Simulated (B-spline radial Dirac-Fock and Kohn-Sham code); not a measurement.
**Rf⁸⁷⁺: scattering cross sections and density moments**

System: the Rf⁸⁷⁺ ion, [Ne] 3s2 3p5 (predicted ground configuration).

Level of theory: relativistic Hartree-Fock (Dirac-Fock) wave functions, averaged over the configuration; a radial B-spline solver.

```
Sum of ⟨r⟩                          : 1.202 bohr
Sum of ⟨r²⟩                         : 0.1331 bohr²
Sum of ⟨1/r⟩                        : 677.09 per bohr
Langevin diamagnetic susceptibility : -0.105 × 10⁻⁶ cm³/mol
Lamb shielding (α²/3)Σ⟨1/r⟩         : 12020 ppm
```

Coherent scattering is the Thomson cross section weighted by f₀², without anomalous dispersion; incoherent scattering is Klein-Nishina weighted by S. The Lamb formula is the non-relativistic shielding expression. Electron correlation is left out. A dash stands where the photon energy is too low for the impulse approximation behind that column.

```csv
hν (keV),coherent (b),incoherent (b),incoherent per electron (b)
1,192.2,–,–
10,185.3,–,–
17.4793,172.4,–,–
20,167.0,–,–
30,143.4,–,–
200,18.61,4.754,0.280
500,4.187,4.261,0.251
1000,1.200,3.369,0.198
```

Incoherent scattering overtakes coherent scattering between 200 and 500 keV.

Values without a named source are computed, but for edge energies of neutral atoms, which are taken from tables.
